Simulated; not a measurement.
Reactions of `CC=C(C)F`.

Isolated molecules relaxed with PBE0-D4/def2-TZVP; ΔE leaves out vibrations. CCSD(T)/CBS adds triple-zeta CCSD(T) − MP2 to the extrapolated MP2 energy (def2 sets, frozen cores). This one scheme is used for every species. Double bonds are as drawn, so ΔE can hold a change between cis and trans. DFT in def2-TZVPP. One conformer a species, not always the lowest.

| reaction | CCSD(T)/CBS(def2) (kJ/mol) |
| --- | --- |
| `C/C=C(/C)F` + `OC(O)[SiH3]` → `COC(O)[SiH3]` + `C=C(C)F` | ? |
| `C/C=C(/C)F` + `O/C=C/[SiH3]` → `CO/C=C/[SiH3]` + `C/C=C\F` | 62 |
| `C/C=C(/C)F` + `F[SiH]([SiH3])S` → `CS[SiH](F)[SiH3]` + `C/C=C\F` | ? |
| `C/C=C(/C)F` + `BO` → `BO/C(F)=C/C` + CH₄ | 37 |
| `C/C=C(/C)F` + `[OH][AlH][SiH3]` → `C[SiH2][AlH][OH]` + `C=C(C)F` | -28 |
| `C/C=C(/C)F` → `C=C(C)CF` | 21 |

Task: Fill in the missing values. (An estimate is asked.)

Result: the program gave: `C/C=C(/C)F` + `OC(O)[SiH3]` → `COC(O)[SiH3]` + `C=C(C)F`: +56.6 kJ/mol; `C/C=C(/C)F` + `F[SiH]([SiH3])S` → `CS[SiH](F)[SiH3]` + `C/C=C\F`: +35.6 kJ/mol.

Largest T1 diagnostic: 0.014, for `BO`.

Wall-clock times of runs on species here: PBE0-D4/def2-TZVP vibrational analysis (12 runs), 1.7 s to 3 min each. They ran on 2 to 4 threads of various AMD EPYC, Arm Neoverse and Intel Xeon processors (where recorded). Some shared hosts; development build.
